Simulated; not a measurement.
System: As₂, charge -1, doublet. As2- (parent SMILES [As]#[As], doublet).
B3LYP-D3(BJ)/def2-TZVP minimum from the program:
```
As
As 1 2.2052
```
Charge -1, spin multiplicity 2.

Total energies in aug-cc-pVTZ, 11 correlated electrons, 28 frozen orbitals. Radicals and triplets start from unrestricted determinants; spin-orbit coupling is neglected. Cores are frozen in correlated methods (noble-gas shells, and filled d and f shells in the p block). No relativity. The UHF reference of As2- (parent SMILES [As]#[As], doublet) is spin-contaminated (<S^2> up to 0.59 over the pure value in the sets run). The spin of As2- (parent SMILES [As]#[As], doublet) was assumed, and the state is the lowest solution found for it.

| method | program | energy (Eh) | minus CCSDT(Q) (mEh) |
|---|---|---|---|
| HF | unnamed code | -4468.52316 | 292.28 |
| MP2 | unnamed code | -4468.75498 | 60.45 |
| CCSD | unnamed code | -4468.79118 | 24.25 |
| CCSD(T) | unnamed code | -4468.81069 | 4.74 |
| CCSDT(Q) | unnamed code | -4468.81543 | 0.00 |

Rough core times of the program's runs on a shared machine: CCSD(T) 3 min, CCSDT(Q) 20 min.
